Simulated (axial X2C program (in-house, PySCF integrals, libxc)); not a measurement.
LiSg⁺: from Re and ωe to a spectrum

A bond curve at the CCSD(T) level, with spin–orbit coupling, was computed with an in-house relativistic program for diatomic molecules (basis Sg dyall-cv3z [15s16p12d9f4g], Li dyall-cv3z [7s8p2d] (cores contracted in-house)) for the state Ω = 0 (closed shell). Its fit gives Re = 2.9144 Å, ωe = 262.7 cm⁻¹, ωexe = 2.68 cm⁻¹ and αe = 3.940e-03 cm⁻¹; the masses are 269.0000 and 7.0160 u. Two-component means X2C with spin–orbit coupling and atomic mean-field Coulomb and Gaunt terms.

Correlated methods: 6 electrons correlated (number of frozen shells: Sg 6 s, 5 p, 3 d, 2 f; Li 1 s), 318 virtual spin orbitals or spinors in MP2, 90 natural virtuals in coupled cluster.

Find the reduced mass, Be and the force constant.

From the CCSD(T) values: μ = 6.8377 u. Be = 16.8576/(μ Re²) = 0.2903 cm⁻¹. k = 5.8918×10⁻⁷ μ ωe² = 0.278 mdyn/Å.

Estimate the centrifugal constant by the Kratzer relation.

D = 4Be³/ωe² = 1.42e-06 cm⁻¹.

Where do the fundamental and the first overtone lie?

ν(1←0) = ωe − 2ωexe = 257.3 cm⁻¹; ν(2←0) = 2ωe − 6ωexe = 509.3 cm⁻¹.

A Morse curve ties αe to the other constants (Pekeris). How well does that hold?

αe(Morse) = 6Be²/ωe × (√(ωexe/Be) − 1) = 3.923e-03 cm⁻¹; the CCSD(T) curve gives 3.940e-03 cm⁻¹, a ratio of 1.00.

Give B0, the J = 1←0 line in GHz and the most populated J at 300 K (kT = 208.5 cm⁻¹).

B0 = Be − αe/2 = 0.2883 cm⁻¹; 2B0 = 17.29 GHz; J(max) ≈ √(kT/2B0) − 1/2 = 18.5, so J = 19.

The state is one determinant whose occupation by symmetry is held fixed; it was picked as the lowest of a PBE0 search that is not exhaustive. Coupled cluster ran in a truncated set of natural virtual spinors; the MP2 energy of the rest was added. (T) has no such correction and the atoms are truncated less, which lowers De at CCSD(T) by a hundredth of an eV or more. The 2c shell is closed although the spin-free state is open, so other pairings can mix in. With the outer-core shells frozen, correlated bond lengths of heavy atoms tend to come out a few hundredths of an ångström too long. The lowest spin-free determinant has another configuration (M_S = 2, Λ = 2), so the order of states is uncertain and this need not be the ground state.

Time and hardware: the calculation behind this (2 atoms in its input) needed 17 s (wall time) on one thread of AMD EPYC 9B45 (Zen 5). The host was shared with other jobs.
